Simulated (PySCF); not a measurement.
# Two-component Hartree-Fock for No⁹³⁺ (nobelium, charge +93)

Start: [He] 2s2 2p5; 2p1/2 filled at m_j = +1/2; 2p3/2 filled at m_j = -3/2, -1/2, +1/2, +3/2. Calculated with PySCF 2.14 in an even-tempered Gaussian basis (16 s from 100 bohr⁻², ratio 2.4; 14 p from 130 bohr⁻², ratio 2.4; 5 d from 430 bohr⁻², ratio 2.6; 4 f from 650 bohr⁻², ratio 2.6): generalised Hartree-Fock with the X2C-1e Hamiltonian and a Gaussian nucleus; one run each with spin-orbit coupling (SO) screened by Boettger's factors, then bare. This is a chosen level, not necessarily the ground level.

```
spinor shell  electrons  ε, screened SO (eV)  ε, bare SO (eV)  weight of nominal j (bare SO)  rms radius, bare SO (bohr)
       1s1/2          2            -161453.5        -161452.2                          1.000                      0.0129
       2s1/2          2             -39741.5         -39741.3                          1.000                      0.0516
       2p1/2          1             -39055.0         -39205.3                          1.000                      0.0424
       2p3/2          4             -32280.9         -32252.4                          1.000                      0.0529
```

| quantity | screened SO | bare SO |
| --- | --- | --- |
| E (hartree) | -21830.88362 | -21832.18823 |
| M_J | 1/2 | 1/2 |
| ⟨J²⟩ | 0.750 | 0.750 |
| ⟨L²⟩ | 2.082 | 2.086 |
| ⟨S²⟩ | 0.832 | 0.836 |

Each row is a mean over spinors that exchange with the open shell spreads, by up to 31.015 eV (2s1/2).

Breit and QED terms are absent; they matter most for the inner s and p1/2 levels.

Densities and radii are taken from the X2C orbitals without a picture-change correction, which distorts them close to the nucleus.
